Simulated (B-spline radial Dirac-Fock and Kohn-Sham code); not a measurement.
## Db⁶⁶⁺: eigenvalues, ΔSCF and the reference

System: the Db⁶⁶⁺ ion, [Kr] 4d3 (predicted ground configuration).

The density-functional columns are spherical, spin-unpolarised Dirac-Kohn-Sham results without Breit or QED terms: −ε is minus the orbital energy of the initial state and ΔSCF the difference of two total energies. The reference in the last column comes from ΔSCF Dirac-Fock with Breit, self-energy and vacuum polarisation, finite nucleus, configuration average. All numbers are from a radial B-spline solver, in eV; a selection of levels is shown. The Kohn-Sham columns are given as differences from the reference. For the 1s level of heavy atoms much of the gap between ΔSCF and the reference is the Breit and QED part, -1190.0 eV here; for other levels the error of the functional can be larger.

```
level  LDA −ε − DF  LDA ΔSCF − DF  Dirac-Fock
    K       +188.4        +1208.3    164866.0
   L1       -214.0          +20.2     36004.8
   L2       -107.0         +194.7     34994.3
   L3       -193.6          +27.9     27506.7
   M1       -155.7          -62.2     12421.6
   M2       -120.7          -20.0     11970.1
   M3       -123.8          -38.3     10116.3
   M4        -90.5           +9.1      9448.9
   M5        -95.6           -0.4      9107.7
   N1        -63.4          -14.9      5843.6
   N2        -37.4          +12.3      5627.2
   N3        -43.8           +0.4      5002.1
 N4,5        -38.4           +7.3      4641.7
```

Values without a named source are computed, but for edge energies of neutral atoms, which are taken from tables.
